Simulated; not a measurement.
Values are calculated unless marked as measured or tabulated.
Species: Rn IV. Configuration: [Hg] 6p3 (the NIST ground configuration).

Code: a radial shooting solver on a logarithmic mesh with Libxc functionals. Model: non-relativistic Kohn-Sham, revTPSS, spin-unpolarised, spherical densities, point nucleus; meta-GGA in the generalised Kohn-Sham scheme; relativity is left out, which matters for an element this heavy.

Energy parts (eV):
| part | energy |
|---|---|
| total | -595009.84 |
| kinetic | 594880.03 |
| electron-nucleus | -1411617.06 |
| Hartree | 232286.82 |
| exchange-correlation | -10559.63 |

Orbitals (lengths in bohr, moments of r in powers of bohr; r(max) is where P^2 peaks):
orbital  occ.  eigenvalue (eV)   r(max)
1s          2        -87342.26  0.01168
2s          2        -14917.26  0.06330
2p          6        -14388.10  0.04905
3s          2        -3664.080   0.1719
3p          6        -3410.796   0.1613
3d         10        -2941.303   0.1262
4s          2        -883.8579   0.3787
4p          6        -770.3312   0.3764
4d         10        -560.8202   0.3656
4f         14        -274.1770   0.3168
5s          2        -191.8492   0.8043
5p          6        -151.1868   0.8374
5d         10         -82.5795   0.9275
6s          2         -44.5679    1.815
6p          3         -34.0940    2.010

The highest occupied level is 6p at -34.094 eV. For comparison, the ionisation energy in NIST's Atomic Spectra Database is 37 eV (theoretical). In exact Kohn-Sham theory the highest level is minus the ionisation energy, but local and semilocal functionals leave it too shallow, through self-interaction and a potential that decays too fast; potentials with the right tail come closer. Virial ratio -V/T = 2.00022. Summed over all electrons, <r^2> = 51.70 bohr^2, which gives a Langevin (diamagnetic) susceptibility term of -40.9 x 10^-6 cm^3/mol. The electron density at the nucleus is 4.581e+05 e/bohr^3.

Beside tabulated values, note that spin-unpolarised runs miss the spin-polarisation part of the exchange energy of open shells.

Timing: the run behind this took 0.18 s of wall time on one thread (processor not recorded).
